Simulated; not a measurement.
Input (SVWN5/def2-TZVP):

Input:
```yaml
crystal:
  periodic: [false, false, false]
  atoms:
    - {symbol: F, position_ang: [-1.05585906, -0.76533422, -0.06923372]}
    - {symbol: O, position_ang: [0.75895965, 0.15060829, -1.57133207]}
    - {symbol: H, position_ang: [0.76047728, 1.02197646, -1.16283373]}
    - {symbol: H, position_ang: [0.01375699, -0.30736923, -1.04543384]}
    - {symbol: O, position_ang: [0.24135881, 0.57446761, 1.63692393]}
    - {symbol: H, position_ang: [1.10263810, 0.32849352, 1.28500004]}
    - {symbol: H, position_ang: [-0.37668857, 0.04430007, 1.02163606]}
basis:
  gaussian:
    orbitals: def2-TZVP
hamiltonian:
  xc: {name: SVWN5}
total_charge: -1
relax: {f_tol: 0.003, max_steps: 100}
```

End of the output:

```
mean field: 0.24 GiB planned
mean field evaluation 64: about -6834.3521 eV, gradient 2.5e-5 eV
mean field -6834.35207894 eV, -251.1578064109 hartree, gradient 2.5e-5 eV, S^2 0.000000; 0 other end points of the search recorded, 0 dependent functions left out
the calculation of the forces begins
reference -6834.35210233 eV, -251.1578072703 hartree; 15, 15 occupied and 102, 102 virtual orbitals, 634 factors
relax step   7: F+E_penalty+E_count = -6834.35207894 eV  Δ(F+E_penalty+E_count) = -2.835e-4 eV  max|allowed force component| = 3.637e-3 eV/Å  Δτ_max = 0.0076 Å  (31 SCF iters, accepted)
these checks for a lower state are left out or cut short: starts, cluster_reference, orbital_swaps, neighbouring_geometries, increment
integrals: 0.03 GiB planned
634 factors; their error is unknown
mean field: 0.24 GiB planned
mean field -6834.35209053 eV, -251.1578068369 hartree, gradient 2.5e-5 eV, S^2 0.000000; 0 other end points of the search recorded, 0 dependent functions left out
the calculation of the forces begins
reference -6834.35211392 eV, -251.1578076962 hartree; 15, 15 occupied and 102, 102 virtual orbitals, 634 factors
relax step   8: F+E_penalty+E_count = -6834.35209053 eV  Δ(F+E_penalty+E_count) = -1.159e-5 eV  max|allowed force component| = 2.720e-3 eV/Å  Δτ_max = 0.0013 Å  (31 SCF iters, accepted)
integrals: 0.03 GiB planned
634 factors; their error is unknown
mean field: 0.24 GiB planned
mean field evaluation 96: about -6834.3521 eV, gradient 2.5e-5 eV
mean field -6834.35209053 eV, -251.1578068369 hartree, gradient 2.5e-5 eV, S^2 0.000000; 1 other end points of the search recorded, 0 dependent functions left out
the calculation of the forces begins
reference -6834.35211392 eV, -251.1578076962 hartree; 15, 15 occupied and 102, 102 virtual orbitals, 634 factors
Total energy: -6834.35211392 eV, -251.1578076962 hartree
Atom 0 at    -1.069739    -0.775395    -0.070144 Å, force     0.002425     0.001758     0.000159 eV/Å
Atom 1 at     0.799461     0.170733    -1.372173 Å, force     0.001304    -0.000347    -0.001476 eV/Å
Atom 2 at     0.729351     1.005896    -0.873560 Å, force    -0.000279     0.000740    -0.000315 eV/Å
Atom 3 at    -0.005875    -0.337084    -0.931762 Å, force    -0.002720    -0.000643     0.002108 eV/Å
Atom 4 at     0.289957     0.618926     1.443607 Å, force    -0.000054     0.001253     0.001558 eV/Å
Atom 5 at     1.102629     0.322005     0.993684 Å, force     0.000588    -0.000515     0.000335 eV/Å
Atom 6 at    -0.401140     0.042061     0.905073 Å, force    -0.001265    -0.002245    -0.002369 eV/Å
Dipole moment:     0.240702     0.174472     0.015783 e Å
```

It need not be the lowest isomer of its formula.
